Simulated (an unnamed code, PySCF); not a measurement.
Reaction (SMILES): C1(=CC1)[CH2] → [CH2-]C1=CC1 (an electron is taken up)
Each species is optimised on its own at B3LYP-D3(BJ) (unnamed code; def2-TZVP, def2-SVP for the largest), one conformer. At least one UHF reference is markedly spin-contaminated, which strains HF and MP2.

Property: adiabatic electron affinity (0 K, with B3LYP-D3(BJ) harmonic zero-point energies), positive where the reaction releases energy, in eV. Frozen core in correlated methods unless marked; unrestricted references for open shells; no spin-orbit coupling. No relativistic terms. Anions need diffuse functions: plain sets have none, and the def2-D sets add few, on some elements no p functions. Basis-set limits of correlation are two-point, X^-3; Hartree-Fock from the larger set. [CCSD(T)-MP2]/basis is that difference in the basis named.

```csv
level,program,adiabatic electron affinity (eV)
HF/6-31G,unnamed code,-1.41
HF/cc-pVTZ,unnamed code,[?]
PBE/def2-TZVPD,unnamed code,0.84
PBE-D4/def2-TZVPD,unnamed code + dftd4,[?]
revPBE-D3(BJ)/def2-TZVPD,unnamed code + dftd3,0.78
B3LYP/def2-TZVPD,unnamed code,[?]
PBE0/def2-SVP,unnamed code,0.40
BHLYP/def2-TZVPD,unnamed code,0.48
TPSSh-D4/def2-TZVPD,PySCF + dftd4,[?]
r2SCAN0/def2-TZVPD,unnamed code,0.56
LC-wPBE-D3(BJ)/def2-TZVPD,unnamed code + dftd3,0.68
B2GP-PLYP-D4/def2-TZVPD,unnamed code + dftd4,0.82
B2PLYP-D4/def2-TZVPD,unnamed code + dftd4,0.82
RPA@PBE/cc-pVQZ,unnamed code,[?]
MP2/STO-3G,unnamed code,-4.04
MP2/6-31G,unnamed code,-0.19
MP2/cc-pVDZ,unnamed code,0.54
RI-MP2/cc-pVTZ,unnamed code,0.96
SCS-MP2/6-31G,unnamed code,-0.22
"RI-MP2/CBS(aug-cc-pVTZ,aug-cc-pVQZ)+[CCSD(T)-MP2]/aug-cc-pVDZ",unnamed code,0.96
"RI-MP2/CBS(aug-cc-pVTZ,aug-cc-pVQZ)+[CCSD(T)-MP2]/aug-cc-pVTZ",unnamed code,0.93
```

**Question.** What belongs in the gaps?

**Answer.** 
- HF/cc-pVTZ, adiabatic electron affinity (eV): -0.88
- PBE-D4/def2-TZVPD, adiabatic electron affinity (eV): 0.88
- B3LYP/def2-TZVPD, adiabatic electron affinity (eV): 0.81
- TPSSh-D4/def2-TZVPD, adiabatic electron affinity (eV): 0.71
- RPA@PBE/cc-pVQZ, adiabatic electron affinity (eV): 1.10
